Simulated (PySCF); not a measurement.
The aim was a calculation of HfO$_{2}$ (SMILES [O]=[Hf]=[O]), singlet, geometry from GFN2-xTB (such geometries of metal compounds can be far from the true shape) with PySCF at the Hartree–Fock level.

The PySCF input:
```python
from pyscf import gto, scf

mol = gto.Mole()
mol.atom = '''
    Hf    0.116432   -0.001317    0.137214
    O     0.592680    0.257896   -1.562544
    O    -1.640565   -0.246040    0.327621
'''
mol.basis = '6-311g**'
mol.charge = 0
mol.spin = 0
mol.verbose = 4
mol.build()

mf = scf.RHF(mol)
mf.kernel()
mf.analyze()
```

What the program printed (banner, timings and long lists left out):

```
Traceback (most recent call last):
  File "site-packages/pyscf/gto/basis/__init__.py", line 718, in load
  File "site-packages/pyscf/gto/basis/parse_nwchem.py", line 102, in load
pyscf.lib.exceptions.BasisNotFoundError: Basis set not found for Hf

During handling of the above exception, another exception occurred:

Traceback (most recent call last):
  File "site-packages/pyscf/gto/basis/__init__.py", line 737, in load
  File "site-packages/basis_set_exchange/api.py", line 246, in get_basis
KeyError: 'Element hf (Z=72) not found in basis 6-311g** version 0'

During handling of the above exception, another exception occurred:

Traceback (most recent call last):
  File "input.py", line 13, in <module>
    mol.build()
  File "site-packages/pyscf/gto/mole.py", line 2563, in build
  File "site-packages/pyscf/gto/mole.py", line 458, in format_basis
  File "site-packages/pyscf/gto/mole.py", line 493, in converter
  File "site-packages/pyscf/gto/mole.py", line 486, in load
  File "site-packages/pyscf/gto/basis/__init__.py", line 740, in load
pyscf.lib.exceptions.BasisNotFoundError: Basis set not found for Hf in 6-311g**
```

Find the mistake and give the fix.

6-311G** has no functions for one of the elements. The program stops before any SCF cycle: `pyscf.lib.exceptions.BasisNotFoundError: Basis set not found for Hf in 6-311g**`. Mend: use a set that covers all elements, such as def2-SVP with its core potential on Hf.
```diff
 '''
-mol.basis = '6-311g**'
+mol.basis = 'def2-svp'
+mol.ecp = {'Hf': 'def2-svp'}
 mol.charge = 0
```
The mended run converges to -197.04275 Eh.
